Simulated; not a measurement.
Reactions of C$_{2}$H$_{8}$AlNO, SMILES `C[N](C)[AlH][OH]`.

Computed with an electronic-structure code on PBE0-D4/def2-TZVP structures; ΔE is electronic, products minus reactants. CBS: MP2 limit from def2 TZ/QZ plus the TZ coupled-cluster correction, frozen cores. This one scheme is used for every species, atoms too. For atomizations the MP2-based limit and the directly extrapolated one differ by several kJ/mol either way, and by 10 to 25 for some Ge, Se and Sn compounds, so smaller differences from it don't rank the levels. Functionals use def2-TZVPP. Open shells (•) are unrestricted, without spin–orbit coupling. Spin–orbit coupling would lower the free atoms: a little for Al, C, O. def2 core potentials past Kr. For I, In outer-core shells are correlated without core-valence functions, so the limit isn't a true one: a few kJ/mol of doubt a bond, and 10 to 20 or more in all where bonds break to atoms. One conformer a species, not always the lowest.

```csv
reaction,CCSD(T)/CBS(def2) (kJ/mol)
`C[N](C)[AlH][OH]` + `C=C[Si](C)(O)F` → `C[Si](O)(F)[AlH][OH]` + `C=CN(C)C`,?
`C[N](C)[AlH][OH]` + H₂S → `C[N](C)[AlH][SH]` + H₂O,18
`C[N](C)[AlH][OH]` → `[OH][AlH2]` + `C=NC`,201
`C[N](C)[AlH][OH]` + HCl → `[OH][AlH][Cl]` + dimethylamine,-81
`C[N](C)[AlH][OH]` + `[NH2][InH2]` → `[NH2][InH][AlH][OH]` + dimethylamine,43
`C[N](C)[AlH][OH]` + NH₃ → `[NH2][AlH][OH]` + dimethylamine,-4
`C[N](C)[AlH][OH]` + CH₃OH → `C[O][AlH][N](C)C` + H₂O,1
`C[N](C)[AlH][OH]` → Al• + 2 C• + 8 H• + N• + O•,4794
`C[N](C)[AlH][OH]` + NH₃ → `C[N](C)[AlH][NH2]` + H₂O,?
`C[N](C)[AlH][OH]` + HI → `[OH][AlH][I]` + dimethylamine,?
```

Question: Fill in the missing values. (Best estimate.)

Answer: The calculation gave: `C[N](C)[AlH][OH]` + `C=C[Si](C)(O)F` → `C[Si](O)(F)[AlH][OH]` + `C=CN(C)C`: +137.3 kJ/mol; `C[N](C)[AlH][OH]` + NH₃ → `C[N](C)[AlH][NH2]` + H₂O: +46.9 kJ/mol; `C[N](C)[AlH][OH]` + HI → `[OH][AlH][I]` + dimethylamine: -71.9 kJ/mol.

Largest T1 diagnostic: 0.018, for Al•.

Wall times of runs on species here (2 to 16 atoms): PBE0-D4/def2-TZVPP single point (21 runs), 0.2 to 16 s each on 2 to 4 threads, plus one NVIDIA H100 GPU for 4 of the runs; PBE0-D4/def2-TZVP vibrational analysis (18 runs), 0.8 s to 3.4 min each on 2 to 4 threads, plus one NVIDIA H100 GPU for one of the runs. They ran on various AMD EPYC, Arm Neoverse and Intel Xeon processors (where recorded). Some hosts and some GPUs were shared, and the program was a development build.
